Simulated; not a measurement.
All-electron atom: Sr IV in [Ar] 3d9 4s2 4p5 5s1 (not the ground configuration). All-electron calculation, Dirac Kohn-Sham, PW91, spin-unpolarised, spherical densities, finite nucleus; open shells fill j = l - 1/2 first; Fermi nuclear charge, rms radius 4.224 fm. Program: a radial shooting solver on a logarithmic mesh with Libxc functionals.

Normalised radial functions P(r) = r R(r) (large component), r in bohr:

| r | 3d3/2 | 4d5/2 |
|---|---|---|
| 0.003078 | 0.0000 | 0.0000 |
| 0.004072 | 0.0001 | 0.0000 |
| 0.005388 | 0.0002 | 0.0001 |
| 0.00713 | 0.0004 | 0.0001 |
| 0.009433 | 0.0010 | 0.0003 |
| 0.01258 | 0.0021 | 0.0006 |
| 0.01665 | 0.0045 | 0.0013 |
| 0.02203 | 0.0096 | 0.0028 |
| 0.02914 | 0.0200 | 0.0059 |
| 0.03856 | 0.0408 | 0.0121 |
| 0.05143 | 0.0824 | 0.0247 |
| 0.06805 | 0.1565 | 0.0472 |
| 0.09004 | 0.2827 | 0.0854 |
| 0.1191 | 0.4783 | 0.1443 |
| 0.1589 | 0.7549 | 0.2257 |
| 0.2102 | 1.0637 | 0.3109 |
| 0.2782 | 1.3307 | 0.3686 |
| 0.3681 | 1.4455 | 0.3507 |
| 0.487 | 1.3300 | 0.2158 |
| 0.6495 | 0.9988 | -0.0477 |
| 0.8594 | 0.6005 | -0.3701 |
| 1.137 | 0.2747 | -0.6557 |
| 1.505 | 0.0888 | -0.7882 |
| 1.991 | 0.0183 | -0.7132 |
| 2.655 | 0.0020 | -0.4836 |
| 3.513 | 0.0001 | -0.2399 |
| 4.648 | 0.0000 | -0.0785 |
| 6.15 | 0.0000 | -0.0151 |
| 8.138 | 0.0000 | -0.0013 |

3d3/2: eigenvalue -183.05 eV, 0 radial nodes, <r> = 0.483 bohr, 90 % of the charge inside 0.778 bohr. 4d5/2 (empty): eigenvalue -29.931 eV, 1 radial node at r = 0.621 bohr, <r> = 1.87 bohr, 90 % of the charge inside 2.85 bohr.

The run behind this took 0.11 s on one thread (processor not recorded).
